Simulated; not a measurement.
One geometry of the cluster FeC4⁺, several levels of theory.

```yaml
crystal:
  periodic: [false, false, false]
  atoms:
    - {symbol: Fe, position_ang: [1.955713, -1.384616, -0.039438]}
    - {symbol: C, position_ang: [-1.455860, 1.030337, 0.033369]}
    - {symbol: C, position_ang: [-0.057133, 0.990493, 0.061941]}
    - {symbol: C, position_ang: [-0.954613, -0.274312, -0.042743]}
    - {symbol: C, position_ang: [0.511892, -0.361902, -0.013128]}
basis:
  gaussian: {orbitals: def2-TZVP, initial_orbitals: start.molden}
total_charge: 1
magnetization: {spin_polarized: true, initial_magnetization: 1}
hamiltonian: {xc: {name: wB97X-V}}
scf: {omitted_lower_state_checks: [starts]}
output: {orbitals: {seedname: orbitals}}
```

The file start.molden holds the orbitals of an earlier run on this structure, at another level or in another basis.

```sh
$ dft run in.yaml --threads 4 --pin off --events-out ev --progress --plain --max-ram 4787MiB
```

Output, abridged:

```
Functional definition: wB97X-V
1211 factors; their error is unknown
231 factors; integrals over basis functions are off by at most 2.5e-5 eV
mean field evaluation 1: about -38513.7526 eV, gradient 5.8e0 eV
mean field evaluation 2: about -38513.8368 eV, gradient 2.4e-1 eV
mean field evaluation 4: about -38513.8546 eV, gradient 1.0e-1 eV
mean field evaluation 8: about -38513.9537 eV, gradient 3.3e-2 eV
mean field evaluation 16: about -38513.9538 eV, gradient 1.3e-5 eV
mean field -38513.95378373 eV, -1415.3616958567 hartree, gradient 5.7e-6 eV, S^2 2.579845; 0 other end points of the search recorded, 0 dependent functions left out
reference -38513.95378215 eV, -1415.3616957984 hartree; 25, 24 occupied and 144, 145 virtual orbitals, 1211 factors
Total energy: -38513.95378215 eV, -1415.3616957984 hartree
Checks for a lower state left out: starts
```

Run time 49 s (4 threads of Intel Xeon on a shared host), peak host memory 0.9 GiB.

As the first input, with `hamiltonian: {xc: {name: revPBE}, dispersion: d4}` (abridged; 11 s):

```
Functional definition: revPBE
mean field evaluation 16: about -38516.8562 eV, gradient 2.0e-4 eV
mean field -38516.85620618 eV, -1415.4683579143 hartree, gradient 8.3e-6 eV, S^2 2.024948
Total energy: -38517.24213970 eV, -1415.4825407096 hartree
Checks for a lower state left out: starts
```

Geometry: PBE-D4/def2-SVP.

At ωB97X-V/def2-TZVP, revPBE-D4/def2-TZVP the charge 1 doublet is spin-contaminated (final ⟨S²⟩ up to 2.58, 0.75 for a pure state). At revPBE-D4/def2-TZVP an occupied level of the charge 1 doublet lies above an empty one (by up to 0.17 eV), so this SCF solution is probably not the lowest. No other spin state of charge 1 was run. The geometry of the doublet was relaxed on an unsound state (⟨S²⟩ 2.10, where a pure state has 0.75). Another isomer (doublet) lies 1.19 eV lower at PBE0-D4/def2-TZVP; other spin states weren't run for this one.
